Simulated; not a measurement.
Results of a calculation; reference values are marked as such.
Problem. Fm XLIII, 58 electrons, occupied as [Kr] 4d10 4f12 (the NIST ground configuration). Level of theory: Dirac Kohn-Sham, PBE, spin-unpolarised, spherical densities, point nucleus; open shells are shared between the two j in proportion to 2j + 1 (a radial shooting solver on a logarithmic mesh with Libxc functionals). Some entries of the table are withheld. Estimate them.

orbital     occ.  eigenvalue (eV)  r(max) (bohr)  <r^2> (bohr^2)
1s1/2          2        -144187.8       0.006885       0.0002039
2s1/2          2        -29101.77        0.04242             (1)
2p1/2          2        -28175.28        0.02949        0.002001
2p3/2          4        -22312.41        0.03954        0.003156
3s1/2          2        -8677.609         0.1203             (2)
3p1/2          2        -8261.526         0.1108         0.01707
3p3/2          4        -6872.588         0.1304         0.02302
3d3/2          4        -6246.495        0.09955         0.01705
3d5/2          6        -5979.298         0.1046         0.01860
4s1/2          2        -3375.888         0.2645         0.08472
4p1/2          2        -3184.422         0.2596             (3)
4p3/2          4        -2788.159         0.2951             (4)
4d3/2          4              (5)         0.2805          0.1011
4d5/2          6              (6)         0.2900          0.1076
4f5/2    5.14286              (7)         0.2385         0.09204
4f7/2    6.85714              (8)         0.2425         0.09473

Solution. 
(1) 2s1/2 <r^2> (bohr^2): 0.002961
(2) 3s1/2 <r^2> (bohr^2): 0.01917
(3) 4p1/2 <r^2> (bohr^2): 0.08323
(4) 4p3/2 <r^2> (bohr^2): 0.1060
(5) 4d3/2 eigenvalue (eV): -2494.616
(6) 4d5/2 eigenvalue (eV): -2422.057
(7) 4f5/2 eigenvalue (eV): -2042.075
(8) 4f7/2 eigenvalue (eV): -2020.827

Run time: the calculation behind this took 0.14 s on one thread (processor not recorded).
